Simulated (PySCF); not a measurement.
I₄Ta (SMILES [I][Ta+]([I])([I])[I]), charge +1, singlet, at a GFN2-xTB geometry (such geometries of metal compounds can be far from the true shape) (the multiplicity is a formal guess) (core potentials on I, Ta); DF-SCAN/def2-SV(P) run with PySCF.

A correct input:

PySCF was given this input:
```python
from pyscf import gto, scf, dft

mol = gto.Mole()
mol.atom = '''
    Ta   -0.00000000    0.00000000    0.00000000
    I     2.11003522   -0.60975355   -1.50846892
    I     0.78869445    0.38742437    2.51543036
    I    -1.14079482    2.22296751   -0.92548858
    I    -1.75793485   -2.00063833   -0.08147287
'''
mol.basis = 'def2-sv(p)'
mol.ecp = {'I': 'def2-sv(p)', 'Ta': 'def2-sv(p)'}
mol.charge = 1
mol.verbose = 3
mol.build()

mf = dft.RKS(mol)
mf.xc = 'scan'
mf = mf.density_fit(auxbasis='def2-universal-jkfit')
mf.kernel()
mf.analyze()
```

It converges to -1248.20200 Eh.

Edit:
```diff
 mol.atom = '''
-    Ta   -0.00000000    0.00000000    0.00000000
+Ta   -0,00000000    0.00000000    0.00000000
```

Problem. What does the program do after this edit?

Solution. A coordinate of atom 1 has a decimal comma. The program accepts it and gives the same energy as the correct input, -1248.20200 Eh, so here the slip does no harm.

Edit:
```diff
 mol.atom = '''
-    Ta   -0.00000000    0.00000000    0.00000000
+Ta   -0.00000000    0.00000000
```

Problem. Predict the outcome of the edited job.

Solution. The z coordinate of atom 1 was lost. The run stops with an error: `ValueError: Zmatrix format error at L1 I     2.11003522   -0.60975355   -1.50846892`.

Edit:
```diff
 '''
-mol.basis = 'def2-sv(p)'
-mol.ecp = {'I': 'def2-sv(p)', 'Ta': 'def2-sv(p)'}
+mol.basis = '6-311g**'
 mol.charge = 1
```

Problem. What does the program do after this edit?

Solution. 6-311G** has no functions for one of the elements. The run stops with an error: `pyscf.lib.exceptions.BasisNotFoundError: Basis set not found for Ta in 6-311g**`.

Edit:
```diff
 mf = dft.RKS(mol)
-mf.xc = 'scan'
+mf.xc = 'sccan'
 mf = mf.density_fit(auxbasis='def2-universal-jkfit')
```

Problem. What happens when this is run?

Solution. The functional is misspelt as sccan. The run stops with an error: `KeyError: "LibXCFunctional: name 'SCCAN' not found."`.
